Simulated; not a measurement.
U2+, configuration [Xe] 4f14 5d10 5f4 6s1 6p6 6d1 (not the ground configuration). Calculated with a radial shooting solver on a logarithmic mesh with Libxc functionals: scalar-relativistic Kohn-Sham, TASK exchange with Perdew-Wang LDA correlation, spin-polarised, spherical densities, finite nucleus; open shells are filled with parallel spins first (spin-orbit coupling, left out, can overturn this in heavy ions); meta-GGA in the generalised Kohn-Sham scheme; Fermi nuclear charge, rms radius 5.8571 fm.

Unscreened Slater integrals over Kohn-Sham orbitals (hartree). They are taken over the spin-up orbitals.

F0(6d,6d): 0.35171
F2(6d,6d): 0.18771
F4(6d,6d): 0.12608
F0(6d,5f): 0.42239
F2(6d,5f): 0.15695
F4(6d,5f): 0.088373
G1(6d,5f): 0.10309
G3(6d,5f): 0.076741
G5(6d,5f): 0.057706
F0(6d,6p): 0.40384
F2(6d,6p): 0.19596
G1(6d,6p): 0.21528
G3(6d,6p): 0.13592
F0(6d,6s): 0.42195
G2(6d,6s): 0.10960
F0(5f,5f): 0.63966
F2(5f,5f): 0.31403
F4(5f,5f): 0.20294
F6(5f,5f): 0.14813
F0(5f,6p): 0.54755
F2(5f,6p): 0.25460
G2(5f,6p): 0.18447
G4(5f,6p): 0.13390
F0(5f,6s): 0.61742
G3(5f,6s): 0.20696
F0(6p,6p): 0.50099
F2(6p,6p): 0.27367
F0(6p,6s): 0.54402
G1(6p,6s): 0.34133
F0(6s,6s): 0.60666

Derived for the open shells (J is the average intra-shell exchange parameter used in DFT+U). 5f: F4/F2 = 0.646, F6/F2 = 0.472, J = (286 F2 + 195 F4 + 250 F6)/6435 = 0.02586 hartree. 6d: Racah B = F2/49 - 5 F4/441 = 0.002401 hartree, C = 35 F4/441 = 0.01001 hartree, C/B = 4.17, F4/F2 = 0.672, J = (F2 + F4)/14 = 0.02241 hartree.

Cost: the run behind this needed 0.42 s of wall time on one thread (processor not recorded).
